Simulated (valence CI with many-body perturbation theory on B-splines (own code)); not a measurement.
# Hyperfine factors and g values of Ra66+

Level of theory: configuration interaction combined with many-body perturbation theory (CI+MBPT): four valence electrons over a frozen Dirac-Fock core [Ar], radial functions for each j: 7 s, 7 p, 8 d, 6 f, 4 g, 1 h, with the one-electron correlation potential Σ1, the two-electron term Σ2, the three-electron term Σ3, Breit, model QED; selected CI, second order for the rest, scaled by the run's own slope (own B-spline code, finite nucleus).

No measured spectrum was set against this ion. As an estimate, large intervals hold to a few tenths of a per cent, small ones and those within an open d or f shell to about a per cent. Excitations out of the core, of the other parity, are not computed and may begin above about 305 eV (a cautious bound); beyond it only levels of the ground parity were kept, without lifetimes. Only levels of the ground parity were solved; by the run's estimate the other parity begins above the list, which can be wrong where configurations are misplaced.

A/g_I is the dipole constant over the nuclear g factor μ/I (μ in nuclear magnetons, uniformly magnetised nucleus), B/Q the quadrupole constant per barn. Both hold the static response of the core; the bare values leave it out. Large factors of s and p1/2 electrons are usually good to 5 to 10 %; those of open d and f shells near neutrality can be off by tens of per cent, and small factors of p3/2, d and f electrons come from cancelling terms and can be off by a factor of two or in sign, in half-filled shells by more. B is blank for J = 1/2, where it vanishes, and for nearly pure S terms. Energies count from the lowest level. Levels with J = 0 are left out.

Levels are named by their leading jj configuration (3d3/2^4 stands for four electrons in 3d with j = 3/2), which in mixed levels can hold well under half, so a name can repeat and another be missing. Letters in brackets count levels of one name in rising energy.

```csv
Level,E (Ry),g,A/g_I (MHz),A/g_I bare,B/Q (MHz/b),B/Q bare
(3d3/2^3 3d5/2) J=1,11.326,1.485,-18400,-15600,32700,32800
(3d3/2^3 3d5/2) J=4,12.336,1.043,120000,120000,10500,10000
(3d3/2^3 3d5/2) J=2,12.782,1.162,82800,84100,129000,129000
(3d3/2^3 3d5/2) J=3,13.055,1.083,109000,110000,105000,105000
(3d3/2^2 3d5/2^2) J=2 [a],23.385,1.328,21000,23000,58000,58400
(3d3/2^2 3d5/2^2) J=4 [a],23.646,1.123,95400,96500,-48000,-48700
(3d3/2^2 3d5/2^2) J=3 [a],23.872,1.186,72400,73700,21100,21200
(3d3/2^2 3d5/2^2) J=5,24.093,1.073,107000,108000,95800,96200
(3d3/2^2 3d5/2^2) J=6,24.305,1.055,115000,116000,124000,124000
(3d3/2^2 3d5/2^2) J=1,24.742,1.019,133000,133000,23200,23300
(3d3/2^2 3d5/2^2) J=3 [b],24.880,1.031,126000,127000,17300,17400
(3d3/2^2 3d5/2^2) J=4 [b],24.946,1.022,123000,124000,-25800,-25700
(3d3/2^2 3d5/2^2) J=2 [b],25.171,1.059,113000,114000,61200,61500
(3d3/2^2 3d5/2^2) J=2 [c],26.366,0.944,153000,154000,-14900,-15100
(3d3/2^2 3d5/2^2) J=4 [c],26.840,1.161,83100,84300,182000,183000
(3d3/2^2 3d5/2^2) J=2 [d],28.144,1.082,111000,112000,-85800,-86100
(3d3/2 3d5/2^3) J=4 [a],35.757,1.172,75900,77200,-111000,-112000
(3d3/2 3d5/2^3) J=3 [a],35.894,1.220,54900,56300,8580,8840
(3d3/2 3d5/2^3) J=1 [a],36.391,1.062,96100,96700,47300,47400
(3d3/2 3d5/2^3) J=6,36.413,1.076,106000,106000,142000,143000
(3d3/2 3d5/2^3) J=5,36.420,1.125,92700,93700,-70500,-71100
(3d3/2 3d5/2^3) J=2 [a],37.232,1.043,121000,122000,90900,91200
(3d3/2 3d5/2^3) J=3 [b],37.388,1.077,106000,107000,21000,21500
(3d3/2 3d5/2^3) J=4 [b],38.811,1.043,117000,117000,137000,138000
(3d3/2 3d5/2^3) J=3 [c],38.841,1.048,116000,116000,151000,152000
(3d3/2 3d5/2^3) J=1 [b],38.905,1.367,24700,26900,-82800,-83100
(3d3/2 3d5/2^3) J=2 [b],39.179,1.106,98900,99900,-198000,-199000
```

Timing: the calculation behind this needed 22 s of wall time on one thread of Intel Xeon at 2.3 GHz. The host was shared with other jobs.
